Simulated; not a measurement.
A structure relaxed at PBE0-D4/def2-TZVP, charge 0, multiplicity 1:

```xyz
10

C     1.055   -0.460    1.513
C     0.485    0.545    0.847
Al   -0.541    0.280   -0.769
O    -0.833   -1.244   -1.451
O    -1.182    1.636   -1.551
H     0.975   -1.494    1.184
H     1.635   -0.310    2.422
H     0.624    1.546    1.256
H    -0.521   -2.074   -1.096
H    -1.696    1.575   -2.355
```

Task: Give its formula and SMILES.

Result: C2H5AlO2, `C=[CH][Al]([OH])[OH]`.

Task: Point group (tolerance 0.08 Å, 0.16 Å for H)?

Result: Cs.

Task: Summarise the bond lengths by kind.

Result: 1 × C–C 1.334 Å; 3 × C–H 1.088 to 1.090 Å; 1 × Al–C 1.932 Å; 2 × Al–O 1.692 to 1.696 Å; 2 × H–O 0.954 to 0.956 Å.

Results of the Gaussian-basis code of the program.

Wall time of a run on this molecule (10 atoms): PBE0-D4/def2-TZVP relaxation, 22 s. It ran on 4 threads of Arm Neoverse V1. The host was shared with other jobs. The program was a development build.
